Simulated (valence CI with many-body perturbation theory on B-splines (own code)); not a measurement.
The numbers below are computed, except where a source is named.
## Db23+: magnetic and hyperfine properties of the levels

Method: valence CI with perturbative core correlation (CI+MBPT): four valence electrons over a frozen Dirac-Fock core [Xe] 4f14 5d10, a basis of 8 s, 8 p, 9 d, 9 f, 6 g, 3 h, 2 i functions for each j, with the one-electron correlation potential Σ1, the two-electron term Σ2, the three-electron term Σ3, Breit, model QED; selected CI, second order for the rest (own B-spline code, finite nucleus).

No measured spectrum was set against this ion. As an estimate, terms of the open shell hold to a few per cent of their energy, and close levels can change places; configurations with another count of f electrons can be misplaced by thousands of cm⁻¹. Core correlation moves these levels by up to 19000 cm⁻¹, and in measured spectra 5 to 20 % of such shifts remained as error; rates that hang on mixing are uncertain with them. The start configuration was taken from a lighter ion of the sequence.

A/g_I is the dipole constant over the nuclear g factor μ/I (μ in nuclear magnetons, uniformly magnetised nucleus), B/Q the quadrupole constant per barn. Both hold the static response of the core; the bare values leave it out. Large factors of s and p1/2 electrons are usually good to 5 to 10 %; those of open d and f shells near neutrality can be off by tens of per cent, and small factors of p3/2, d and f electrons come from cancelling terms and can be off by a factor of two or in sign, in half-filled shells by more. B is blank for J = 1/2, where it vanishes, and for nearly pure S terms. Energies count from the lowest level. Levels with J = 0 are left out.

Levels are named by their leading jj configuration (3d3/2^4 stands for four electrons in 3d with j = 3/2), which in mixed levels can hold well under half, so a name can repeat and another be missing. Letters in brackets count levels of one name in rising energy.

| Level | E (cm⁻¹) | g | A/g_I (MHz) | A/g_I bare | B/Q (MHz/b) | B/Q bare |
| --- | --- | --- | --- | --- | --- | --- |
| (5f5/2^2 6s^2) J=4 | 0.0 | 0.838 | 2940 | 3210 | 4760 | 3710 |
| (5f5/2^2 6s^2) J=2 | 12505 | 0.765 | 3030 | 2880 | -2610 | -1980 |
| (5f5/2 5f7/2 6s^2) J=5 | 38640 | 1.031 | 2300 | 2740 | 5860 | 4270 |
| (5f5/2 5f7/2 6s^2) J=4 | 46002 | 1.070 | 2260 | 2820 | 829 | 485 |
| (5f5/2 5f7/2 6s^2) J=3 | 46146 | 1.081 | 2130 | 2590 | -1630 | -1340 |
| (5f5/2 5f7/2 6s^2) J=6 | 61246 | 1.093 | 2120 | 2800 | 9500 | 6860 |
| (5f5/2^3 6s) J=4 | 62884 | 0.658 | -100000 | -95400 | 905 | 746 |
| (5f5/2 5f7/2 6s^2) J=2 | 64675 | 1.165 | 1880 | 2440 | -2580 | -2060 |
| (5f5/2^3 6s) J=5 | 73236 | 0.939 | 84700 | 80400 | 711 | 568 |
| (5f5/2 5f7/2 6s^2) J=1 | 73665 | 1.499 | 779 | 1450 | 1950 | 1430 |
| (5f5/2^3 6s) J=1 | 87219 | 0.327 | -255000 | -242000 | -179 | -148 |
| (5f7/2^2 6s^2) J=4 | 88094 | 1.136 | 1970 | 2440 | -591 | -415 |
| (5f7/2^2 6s^2) J=6 | 90204 | 1.069 | 2150 | 2400 | 10000 | 7400 |
| (5f5/2^3 6s) J=2 [a] | 91623 | 1.159 | 218000 | 207000 | 802 | 566 |
| (5f5/2^3 6s) J=2 [b] | 100100 | 0.528 | -148000 | -141000 | -807 | -607 |
| (5f5/2^2 5f7/2 6s) J=6 [a] | 101060 | 1.070 | 66500 | 63600 | 1910 | 1280 |
| (5f5/2^2 5f7/2 6s) J=5 [a] | 105520 | 0.958 | -28000 | -26000 | 808 | 499 |
| (5f5/2^3 6s) J=3 | 105960 | 1.057 | 142000 | 135000 | 1130 | 851 |
| (5f7/2^2 6s^2) J=2 | 108340 | 1.230 | 1620 | 2560 | -4260 | -3040 |
| (5f5/2^2 5f7/2 6s) J=4 [a] | 114790 | 0.978 | -46900 | -43600 | -2220 | -1740 |
| (5f5/2^2 5f7/2 6s) J=2 [a] | 116600 | 1.408 | 130000 | 124000 | -2140 | -1730 |
| (5f5/2^2 5f7/2 6s) J=3 [a] | 117640 | 1.093 | 48900 | 47100 | -3670 | -2810 |
| (5f5/2^2 5f7/2 6s) J=7 [a] | 118520 | 1.125 | 62600 | 60200 | 4250 | 2900 |
| (5f5/2^2 5f7/2 6s) J=5 [b] | 119780 | 1.062 | 71300 | 68100 | -1220 | -928 |
| (5f5/2^2 5f7/2 6s) J=4 [b] | 127170 | 1.168 | 86900 | 83200 | -749 | -710 |
| (5f5/2^2 5f7/2 6s) J=6 [b] | 127470 | 0.939 | -51800 | -48500 | 5160 | 3720 |
| (5f5/2^2 5f7/2 6s) J=1 [a] | 127480 | 1.028 | -171000 | -161000 | -1730 | -1270 |
| (5f5/2^2 5f7/2 6s) J=2 [b] | 129030 | 1.124 | 26300 | 25800 | -574 | -417 |
| (5f5/2^2 5f7/2 6s) J=4 [c] | 130770 | 1.090 | 84600 | 80700 | 171 | 125 |
| (5f5/2^2 5f7/2 6s) J=8 | 131000 | 1.151 | 66900 | 64400 | 6970 | 4800 |
| (5f5/2^2 5f7/2 6s) J=3 [b] | 131380 | 1.000 | 16900 | 16500 | -322 | -245 |
| (5f5/2^2 5f7/2 6s) J=3 [c] | 136300 | 1.086 | 7980 | 8380 | 718 | 458 |
| (5f5/2^2 5f7/2 6s) J=2 [c] | 139770 | 1.145 | 66900 | 64300 | -351 | -269 |
| (5f5/2^2 5f7/2 6s) J=7 [b] | 139870 | 0.964 | -50800 | -47400 | 8960 | 6430 |
| (5f5/2^2 5f7/2 6s) J=5 [c] | 140490 | 1.167 | 40500 | 39400 | 3810 | 2520 |
| (5f5/2^2 5f7/2 6s) J=6 [c] | 141010 | 1.160 | 81800 | 78400 | 2580 | 1620 |
| (5f5/2^2 5f7/2 6s) J=1 [b] | 141230 | 1.315 | -3120 | -1280 | -1040 | -804 |
| (5f5/2^2 5f7/2 6s) J=3 [d] | 146280 | 1.022 | 39600 | 37900 | 1070 | 821 |

Run time: the run behind this took 7.5 min of wall time on one thread of Arm Neoverse V1. The host was shared with other jobs.
